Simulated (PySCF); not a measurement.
These 6 structures share the formula C2H11OPSi2. Level of theory: PBE0-D3(BJ)/def2-SVP geometry optimisation, gas phase (PySCF). Energies are electronic, without zero-point or thermal terms, for one conformer each. No frequencies were run at this level. Point groups hold within 0.08 Å.

Task: Order them by energy at this level, lowest first, and give relative energies in kcal/mol.
A. `[CH3:1][CH2:2][O:3][SiH2:4][SiH2:5][PH2:6]` with C1–C2–O3–Si4 180°, C2–O3–Si4–Si5 180°, O3–Si4–Si5–P6 179°, Si4–Si5–P6–H 47° and -47°
B. `[CH3:1][CH2:2][O:3][SiH2:4][PH:5][SiH3:6]` with C1–C2–O3–Si4 -94°, C2–O3–Si4–P5 157°, O3–Si4–P5–Si6 -31°
C. `[CH3:1][O:2][SiH2:3][PH:4][SiH2:5][CH3:6]` with C1–O2–Si3–P4 -57°, O2–Si3–P4–Si5 168°, Si3–P4–Si5–C6 44°
D. `[CH3:1][CH2:2][O:3][Si@H:4]([SiH3:5])[PH2:6]` with C1–C2–O3–Si4 -169°, C2–O3–Si4–Si5 180°, O3–Si4–P6–H -178° and 87°
E. `[CH3:1][O:2][C@@H:3]([SiH3:4])[SiH2:5][PH2:6]` with C1–O2–C3–Si4 88°, O2–C3–Si5–P6 50°, C3–Si5–P6–H -171° and -77°
F. `[CH3:1][O:2][CH2:3][Si@@H:4]([SiH3:5])[PH2:6]` with C1–O2–C3–Si4 180°, O2–C3–Si4–Si5 46°, C3–Si4–P6–H 80° and 174°

Result: C (0.0), B (5.6), D (11.2), A (12.4), F (42.2), E (48.5).

As drawn, the lowest has an Si–O bond, which the highest lacks. Neighbours under 2.5 kcal/mol apart (CCO[Si@H]([SiH3])P and CCO[SiH2][SiH2]P) can change places with a better method, another conformer or zero-point energy.

```tsv
SMILES	E (Eh)	E rel (kcal/mol)	dipole (D)	point group	A, B, C (MHz)
CO[SiH2]P[SiH2]C	-1077.49189	0.0	0.85	C1	3693, 861.2, 757.0
CCO[SiH2]P[SiH3]	-1077.48290	5.6	1.90	C1	2511, 1114, 837.6
CCO[Si@H]([SiH3])P	-1077.47402	11.2	0.41	C1	1897, 1099, 760.2
CCO[SiH2][SiH2]P	-1077.47207	12.4	1.85	Cs	6928, 562.3, 532.5
COC[Si@@H]([SiH3])P	-1077.42458	42.2	1.68	C1	2116, 1031, 748.7
CO[C@@H]([SiH3])[SiH2]P	-1077.41455	48.5	0.85	C1	2575, 1060, 789.8
```

Task: How do the relative energies change in single points at PBE0/pcSseg-1 (no added dispersion term) on the same geometries?

Result: 
```csv
SMILES,PBE0-D3(BJ)/def2-SVP (kcal/mol),PBE0/pcSseg-1 (kcal/mol),shift
CO[SiH2]P[SiH2]C,0.0,0.0,0.0
CCO[SiH2]P[SiH3],5.6,6.4,+0.8
CCO[Si@H]([SiH3])P,11.2,10.5,-0.7
CCO[SiH2][SiH2]P,12.4,11.4,-1.0
COC[Si@@H]([SiH3])P,42.2,41.9,-0.3
CO[C@@H]([SiH3])[SiH2]P,48.5,48.7,+0.2
```

Each column counts from its own lowest isomer. The order is unchanged; the largest shift is 1.0 kcal/mol.

Wall-clock times with 17 atoms in the input: PBE0/pcSseg-1 NMR shielding (6 runs), 19 to 38 s each; PBE0-D3(BJ)/def2-SVP geometry optimisation (6 runs), 95 s to 4.4 min each. They ran on one thread (processor not recorded). The times give a sense of scale, and aren't a controlled comparison.
